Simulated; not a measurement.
Several starts with the same atoms were relaxed. [HfCl3(OH)]+. Multiplicity 2 throughout.

Start A:

```xyz
6

Hf     0.0629     0.3547    -0.3848
Cl     0.0629     0.3547     1.8605
Cl     2.3039     0.3547    -0.3848
Cl    -1.0595     2.2987    -0.3848
O     -0.8528    -1.2315    -0.3848
H     -0.5175    -2.1313    -0.3215
```
Charge +1, spin multiplicity 2.

Level of theory: PBE0/def2-TZVP with def2 ECPs, unrestricted.

```tsv
	start	first stationary point	final structure	point group	ΔE (kcal/mol)
A	ligands placed rigidly round Hf1: trigonal monopyramidal	minimum	same bonds, four-coordinate with largest angles of 117° and 117°, with a short Cl···Cl contact of 2.74 Å	Cs	0.0
B	square planar, trans Cl/Cl, Cl/O	minimum	same bonds, four-coordinate with largest angles of 117° and 117°, with a short Cl···Cl contact of 2.74 Å	Cs	0.0
C	reference geometry (rough parent molecule geometry)	minimum	same bonds, four-coordinate with largest angles of 117° and 117°, with a short Cl···Cl contact of 2.74 Å	Cs	0.0
D	square pyramidal with the centre at the apex	minimum	same bonds, four-coordinate with largest angles of 117° and 117°, with a short Cl···Cl contact of 2.74 Å	Cs	0.0
E	trigonal monopyramidal, O at the apex	minimum	same bonds, four-coordinate with largest angles of 117° and 116°; against A: Cl–Hf 2.28/2.42 against 2.29/2.42 Å; Hf–O 1.96 against 1.85 Å; sorted bond angles differing by up to 47°, perhaps another electronic state	C1	8.3
```

ΔE is the electronic energy of the final structure above the lowest one found. Bonds are judged by distance (1.2 times the sum of covalent radii, 1.32 for bridging hydrogen, 1.5 where pieces are held stiffly; atoms across a flat four-ring of two O, N, S or halogen bridges, and doubly bridged s-block atoms, are not joined). These are local relaxations, not a global search.
Spin–orbit coupling is left out, which matters for heavy atoms. The multiplicity was held at 2; other spin states were not compared, and one may lie lower.
